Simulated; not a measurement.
Rb I, 37 electrons, occupied as [Ar] 3d10 4s1 4p6 5s1 4d1 (not the ground configuration). All-electron calculation, non-relativistic Kohn-Sham, TPSS, spin-polarised, spherical densities, point nucleus; open shells are filled with parallel spins first (spin-orbit coupling, left out, can overturn this in heavy ions); meta-GGA in the generalised Kohn-Sham scheme; relativity is left out, which matters for an element this heavy. Program: a radial shooting solver on a logarithmic mesh with Libxc functionals.

Radial electron density D(r) = 4 pi r^2 rho(r):

r (bohr)  D(r) (e/bohr)  spin D(r)
0.003413          3.986    0.00419
0.003973          5.183    0.00544
0.004625          6.694    0.00701
0.005385          8.577    0.00896
0.006268          10.89     0.0113
0.007298          13.68     0.0141
0.008564          17.16     0.0176
0.00997           20.97     0.0212
0.01161           25.20     0.0251
0.01351           29.70     0.0289
0.01573           34.24     0.0322
0.01831           38.49     0.0345
0.02132           42.03     0.0351
0.02482           44.47     0.0332
0.02912           45.47     0.0283
0.0339            44.85     0.0210
0.03947           42.94     0.0122
0.04595           40.45    0.00443
0.05349           38.43    0.00124
0.06227           38.00    0.00668
0.0725            39.93     0.0235
0.0844            44.17     0.0506
0.09904           49.76     0.0828
0.1153            53.96      0.104
0.1342            54.82      0.103
0.1563            51.33     0.0753
0.1819            44.45     0.0354
0.2118            37.00     0.0142
0.2465            32.34     0.0448
0.287             32.22      0.133
0.3368            35.71      0.241
0.3921            38.84      0.282
0.4565            38.29      0.216
0.5314            32.98     0.0811
0.6186            24.66   -0.00721
0.7202            16.32     0.0680
0.8384            10.30      0.341
0.9761            7.275      0.717
1.145             6.346       1.03
1.333             6.086       1.11
1.552             5.431      0.963
1.807             4.262      0.729
2.104             2.916      0.535
2.449             1.779      0.445
2.851             1.055      0.435
3.319            0.6960      0.456
3.895            0.5273      0.456
4.535            0.4200      0.402
5.279            0.3058      0.303
6.146            0.1877      0.187
7.155           0.09728     0.0972
8.329           0.04386     0.0439
9.697           0.01718     0.0172
11.29          0.005725    0.00573
13.25          0.001483    0.00148
15.42         0.0003388   0.000339

D(r) has 3 maxima, at r = 0.0296, 0.129, 0.418 bohr, and minima at 0.0598, 0.267 bohr, inside which lie 2.08, 11.10 electrons.

The calculation behind this needed 0.21 s on one thread (processor not recorded).
